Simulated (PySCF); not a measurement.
**Relativistic effects on the NMR shieldings of MoCp(NO)2Br (SMILES [O+]#[N]->[Mo-]1234([Br])(<-[N]#[O+])<-[cH]5[cH]->1[cH]->2[cH-]->3[cH]->45)**

Geometry:
```tsv
atom	x (Å)	y (Å)	z (Å)
Mo1	-0.049	-0.057	-0.906
C2	-1.281	0.029	1.124
C3	-0.240	1.006	1.148
C4	1.004	0.322	1.126
C5	0.737	-1.081	1.090
C6	-0.670	-1.249	1.090
H7	-2.352	0.227	1.126
H8	-0.376	2.086	1.185
H9	1.990	0.786	1.146
H10	1.478	-1.878	1.064
H11	-1.195	-2.200	1.016
N12	1.497	0.071	-1.836
O13	2.562	0.227	-2.266
N14	-0.771	1.342	-1.794
O15	-1.205	2.339	-2.196
Br16	-1.161	-2.002	-2.050
```

Method: GIAO shieldings at PBE0/pcSseg-1 (x2c-TZVPall-2c with s functions decontracted on Br, x2c-TZVPall-2c with s functions decontracted on Mo), gas phase, Gaussian nuclear model, PBE0-D3(BJ)/def2-SVP geometry; PySCF 2.14 with density-fitted X2C routines.

Equivalent atoms are averaged.

Isotropic shieldings, SFX2C-1e:
```csv
atoms,σ (ppm)
Mo1,409
Br16,2878
O13/O15,-514.4
N12/N14,-376.9
C2/C3/C4/C5/C6,77.0
H7/H8/H9/H10/H11,25.41
```

**Question.** What does spin–orbit coupling add to each value?

**Answer.** 
```csv
atoms,place against the nearest atom past Zn,spin change,"σ, full (ppm)"
Mo1,itself,+463,872
Br16,itself,+314,3192
O13/O15,2 bonds away,+3.9,-510.5
N12/N14,bonded,+9.1,-367.8
C2/C3/C4/C5/C6,bonded,+0.7,77.7
H7/H8/H9/H10/H11,2 bonds away,-0.12,25.29
```

Spin change: spin–orbit X2C less spin-free X2C; at a heavy nucleus it also holds the spin-dependent field terms, which shield all compounds of the element alike (a few ppm at F already). Among H and C the largest spin change is at C2/C3/C4/C5/C6 (bonded): shielded by 0.7 ppm, so its chemical shift falls against a spin-free estimate.

**Question.** How much does spin–orbit coupling lower the total energy, and what happens to the HOMO–LUMO gap?

**Answer.** With screened-nuclear spin–orbit coupling the energy falls by 9.2 eV, nearly all of it in the cores of the heavy atoms; the gap goes from 3.22 to 3.20 eV.

Run times: of two timed runs behind this (inputs of 16 atoms), the shorter needed 2.9 min of wall time and the longer 11 min, on one thread of AMD EPYC 9R14. The hosts were shared with other jobs.
